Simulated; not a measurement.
Reactions of C2H5GeN, SMILES `NC#[C][GeH3]`.

Computed with an electronic-structure code on PBE0-D4/def2-TZVP structures; ΔE is electronic, products minus reactants. CCSD(T)/CBS is the MP2 limit (def2-TZVPP, def2-QZVPP) plus CCSD(T) − MP2 in def2-TZVPP, frozen cores. This one scheme is used for every species. Double bonds are as drawn, so ΔE can hold a change between cis and trans. DFT in def2-TZVPP. Elements past krypton have def2 core potentials. For Ge, In, Te outer-core shells are correlated without core-valence functions, which leaves a few kJ/mol of doubt a bond. Scalar relativity is left out up to krypton. Each species was taken in one conformer, which may not be the lowest.

```csv
reaction,CCSD(T)/CBS(def2) (kcal/mol)
`NC#[C][GeH3]` + `OPO` → `O[P](O)[GeH3]` + `C#CN`,?
`NC#[C][GeH3]` + `N=C1O[SiH2]1` → `[GeH3]/[N]=C1\O[SiH2]1` + `C#CN`,2.3
`NC#[C][GeH3]` + H₂Te → `NC#C[TeH]` + GeH₄,9.2
`NC#[C][GeH3]` + H–F → `NC#CF` + GeH₄,44.2
`NC#[C][GeH3]` + `[SiH3][In]([Cl])[Cl]` → `[Cl][In]([Cl])[GeH3]` + `NC#C[SiH3]`,-10.5
`NC#[C][GeH3]` + `C=C(O)S` → `O/C(S)=[CH]\[GeH3]` + `C#CN`,6.0
`NC#[C][GeH3]` + `CC(=O)O` → `CC(=O)[O][GeH3]` + `C#CN`,-2.5
`NC#[C][GeH3]` + `CC(O)=S` → `CC(=S)[O][GeH3]` + `C#CN`,6.0
`NC#[C][GeH3]` + `CN[SiH2]O` → `C[N]([GeH3])[SiH2]O` + `C#CN`,?
`NC#[C][GeH3]` + `BN[SiH2]C` → `C[SiH2][NH][GeH3]` + `BC#CN`,?
```

(1) Fill in the missing values. (Best estimate.)

Largest T1 diagnostic: 0.017, for `N=C1O[SiH2]1`.

## Answers

(1) The calculation gave: `NC#[C][GeH3]` + `OPO` → `O[P](O)[GeH3]` + `C#CN`: +4.7 kcal/mol; `NC#[C][GeH3]` + `CN[SiH2]O` → `C[N]([GeH3])[SiH2]O` + `C#CN`: +2.9 kcal/mol; `NC#[C][GeH3]` + `BN[SiH2]C` → `C[SiH2][NH][GeH3]` + `BC#CN`: +16.9 kcal/mol.

Wall-clock times of runs on species here (2 to 14 atoms): PBE0-D4/def2-TZVPP single point (25 runs), 0.15 to 17 s each on 2 to 4 threads, plus one NVIDIA H100 GPU for one of the runs; PBE0-D4/def2-TZVP vibrational analysis (24 runs), 1.2 s to 4.5 min each on 2 to 4 threads. They ran on various AMD EPYC, Arm Neoverse and Intel Xeon processors (where recorded). Some hosts and some GPUs were shared, so the times are rough. The program was a development build.
